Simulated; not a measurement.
`C[As]([SiH3])[Ga]([NH2])[Br]` + HCl → `[NH2][Ga]([Cl])[Br]` + `C[AsH][SiH3]` at 400 K and 1 bar (cleavage of the Ga–As bond).

Calculated with an electronic-structure code (gas phase, PBE0-D4/def2-TZVP geometries, no zero-point term in ΔE). CCSD(T)/CBS is the MP2 limit (def2-TZVPP, def2-QZVPP) plus CCSD(T) − MP2 in def2-TZVPP, frozen cores. This one scheme is used for every species. For As, Br, Ga outer-core shells are correlated without core-valence functions, which leaves a few kJ/mol of doubt a bond. Scalar relativity is left out up to krypton. One conformer a species, not always the lowest.

```json
{"species": "`C[As]([SiH3])[Ga]([NH2])[Br]`", "CCSD(T)/CBS energy (Eh)": "-7119.03713", "H − E (kJ/mol)": "289.0", "S (J/(mol·K))": "548.1"}
{"species": "HCl", "CCSD(T)/CBS energy (Eh)": "-460.38127", "H − E (kJ/mol)": "29.6", "S (J/(mol·K))": "195.4"}
{"species": "`[NH2][Ga]([Cl])[Br]`", "CCSD(T)/CBS energy (Eh)": "-5013.08446", "H − E (kJ/mol)": "101.9", "S (J/(mol·K))": "394.2"}
{"species": "`C[AsH][SiH3]`", "CCSD(T)/CBS energy (Eh)": "-2566.34647", "H − E (kJ/mol)": "213.8", "S (J/(mol·K))": "363.9"}
```

H − E and S are ideal-gas, rigid-rotor, harmonic terms from PBE0-D4/def2-TZVP, for one conformer and one mirror image of each species. 1 Eh = 2625.50 kJ/mol, R = 8.31446 J/(mol·K).

**Question.** By hand: ΔE, ΔH, ΔS and ΔG.

**Answer.** ΔE = (-5013.08446) + (-2566.34647) − (-7119.03713) − (-460.38127) = -0.01253 Eh = -32.9 kJ/mol. Δ(H − E) = 101.9 + 213.8 − 289.0 − 29.6 = -2.9, so ΔH = -35.8 kJ/mol. ΔS = 394.2 + 363.9 − 548.1 − 195.4 = 14.6 J/(mol·K). ΔG = -35.8 − 400 × (14.6)/1000 = -41.6 kJ/mol.

**Question.** By hand: the equilibrium constant, and the temperature at which ΔG would vanish if ΔH and ΔS stayed fixed.

**Answer.** log₁₀ K = −ΔG/(RT ln 10) = 5.4. ΔH and −TΔS have one sign here, so there is no such temperature.

The number of gas molecules stays the same, so ΔS is small and ΔH decides. A doubt of 5 kJ/mol in ΔE shifts log₁₀ K by 0.7 here. Other conformers and mirror images would add mixing entropy, several J/(mol·K) or more a flexible species. Modes under 60 cm⁻¹, often nearly free rotors, make the harmonic entropy too high. These are equilibria of isolated gas molecules and say nothing of rates. Largest T1 diagnostic: 0.011 (customary marks: 0.02 for closed shells, 0.045 for open ones).

Wall-clock times of runs on species here (2 to 14 atoms): CCSD(T)/def2-QZVPP single point, 0.95 s on 2 threads; MP2/def2-QZVPP single point (3 runs), 12 s each on 2 to 4 threads, plus one NVIDIA H100 GPU for one of the runs; PBE0-D4/def2-TZVP relaxation (4 runs), 0.65 to 57 s each on 2 to 4 threads, plus one NVIDIA H100 GPU for one of the runs; PBE0-D4/def2-TZVP vibrational analysis (4 runs), 1.5 s to 2.4 min each on 2 to 4 threads, plus one NVIDIA H100 GPU for one of the runs. They ran on AMD EPYC 7R13 or Arm Neoverse V2 (where recorded). Some hosts and some GPUs were shared, and the program was a development build.
